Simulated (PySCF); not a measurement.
[Cu(NCH)6]2+: Cu(II) (d9), charge +2. The structure is a model geometry with rigid ligands and bond lengths from ionic radii, not a minimum; coordination octahedral, point group Oh, metal–donor distances 2.15 Å.

```
19

Cu    0.000    0.000    0.000
N     0.000    0.000    2.150
C     0.000    0.000    3.300
H     0.000    0.000    4.380
N     0.000    0.000   -2.150
C     0.000    0.000   -3.300
H     0.000    0.000   -4.380
N     2.150    0.000    0.000
C     3.300    0.000    0.000
H     4.380    0.000    0.000
N    -2.150    0.000    0.000
C    -3.300    0.000    0.000
H    -4.380    0.000    0.000
N     0.000    2.150    0.000
C     0.000    3.300    0.000
H     0.000    4.380    0.000
N     0.000   -2.150    0.000
C     0.000   -3.300    0.000
H     0.000   -4.380    0.000
```

Method (PySCF 2.14, density fitting): CASSCF(9,5) with orbitals averaged over all microstates of the shell, strongly contracted NEVPT2 on the averaged canonical orbitals; basis x2c-TZVPall on the metal, x2c-SVPall elsewhere; spin-free X2C; gas phase; spin-orbit coupling by state interaction with the mean-field operator over all roots.

**Question.** What is the ground state?

**Answer.** 2Eg (S = 1/2, orbital degeneracy 2), with 6.0 electrons in the lower (t2g-type) set and 3.0 in the upper (eg-type) set, by NEVPT2.

**Question.** Where do the spin-allowed transitions within the shell lie?

**Answer.** By NEVPT2: 2T2g at 7840 cm⁻¹ (1275 nm). All are electric-dipole forbidden at this geometry.

**Question.** What ligand-field parameters describe the result?

**Answer.** At NEVPT2 level: orbital energies 0, 0, 0, 7840, 7840 cm⁻¹; 10Dq = 7840 cm⁻¹; ζ = 809 cm⁻¹ (free ion 818).

**Question.** What are the magnetic parameters?

**Answer.** The ground state is orbitally degenerate (an E term, whose orbital moment is quenched to first order), so no simple spin Hamiltonian is given. The lowest spin-orbit level is 4-fold; the next lies at 7159.8 cm⁻¹. μeff is 2.12 μB at 300 K and 2.05 μB at 10 K; the spin-only value is 1.73 μB.

The ground state is orbitally degenerate in this regular structure, which would distort (Jahn–Teller), so its moment is that of the undistorted model. NEVPT2 lifts 2T2g from 5727 to 7840 cm⁻¹; on the d shell alone it tends to overshoot states that fill the eg-type orbitals.

The job took 35 s on one thread of Arm Neoverse V2 (shared host), with 246 basis functions and a peak of 0.71 GiB, launched as `OMP_NUM_THREADS=1 python lf_run.py task.json out`.
